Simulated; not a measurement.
Values are calculated unless marked as measured or tabulated.
All-electron atom: Es XLVII in [Kr] 4d10 4f7 (the NIST ground configuration).

Level of theory: Dirac Kohn-Sham, relativistic LDA (MacDonald-Vosko exchange, VWN5 correlation), spin-unpolarised, spherical densities, finite nucleus; open shells fill j = l - 1/2 first; Fermi nuclear charge, rms radius 5.85 fm (estimated from 0.836 A^(1/3) + 0.57 fm) (a radial shooting solver on a logarithmic mesh with Libxc functionals).

Energy parts (hartree):
part                       energy
total                 -32550.5596
kinetic                41686.0731
electron-nucleus      -81692.1629
Hartree                 7816.7406
exchange-correlation    -361.2104

Orbitals (lengths in bohr, moments of r in powers of bohr):
orbital  occ.  eigenvalue (hartree)      <r>
1s1/2       2             -5124.365  0.01227
2s1/2       2             -1044.143  0.05057
2p1/2       2             -1013.492  0.04047
2p3/2       4             -812.9142  0.05163
3s1/2       2             -322.4564   0.1316
3p1/2       2             -308.2693   0.1229
3p3/2       4             -260.6567   0.1425
3d3/2       4             -238.4722   0.1222
3d5/2       6             -229.1570   0.1278
4s1/2       2             -132.8137   0.2754
4p1/2       2             -126.2567   0.2711
4p3/2       4             -112.0429   0.3039
4d3/2       4             -101.7869   0.2932
4d5/2       6             -99.09105   0.3021
4f5/2       6             -86.11960   0.2762
4f7/2       1             -85.30558   0.2802
5s1/2       0             -71.01226   0.4959
5p1/2       0             -67.93990   0.4986
5p3/2       0             -62.43055   0.5425

The highest occupied level is 4f7/2 at -2321.3 eV. For comparison, the ionisation energy in NIST's Atomic Spectra Database is 2300 eV (theoretical). In exact Kohn-Sham theory the highest level is minus the ionisation energy, but local and semilocal functionals leave it too shallow, through self-interaction and a potential that decays too fast; potentials with the right tail come closer. The electron density at the nucleus is 1.096e+07 e/bohr^3.

Beside tabulated values, note that spin-unpolarised runs miss the spin-polarisation part of the exchange energy of open shells.

Run time: the calculation behind this took 0.13 s of wall time on one thread (processor not recorded).
